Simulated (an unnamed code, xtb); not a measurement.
Species: GaO3, charge 0, multiplicity 2. It need not be the lowest isomer of its formula. SMILES: [O][Ga]1[O][O]1

Atoms: Ga1, O2, O3, O4. Bonds: Ga1-O2, Ga1-O3, Ga1-O4, O3-O4.

Optimised bond lengths (Å) and angles (degrees) at several levels: GFN1-xTB with xtb; GFN2-xTB with xtb; B3LYP-D3(BJ)/def2-TZVP with the unnamed code.

```csv
coordinate,GFN1-xTB,GFN2-xTB,B3LYP-D3(BJ)/def2-TZVP
Ga1-O2,1.630,1.632,?
Ga1-O3,1.841,1.897,?
O3-O4,1.370,1.349,?
O2-Ga1-O3,158.2,159.3,?
O3-Ga1-O4,43.7,41.7,?
```

Task: Complete the blanks.

Result: 
- Ga1-O2, B3LYP-D3(BJ)/def2-TZVP: 1.662
- Ga1-O3, B3LYP-D3(BJ)/def2-TZVP: 1.943
- O3-O4, B3LYP-D3(BJ)/def2-TZVP: 1.369
- O2-Ga1-O3, B3LYP-D3(BJ)/def2-TZVP: 159.5
- O3-Ga1-O4, B3LYP-D3(BJ)/def2-TZVP: 41.2
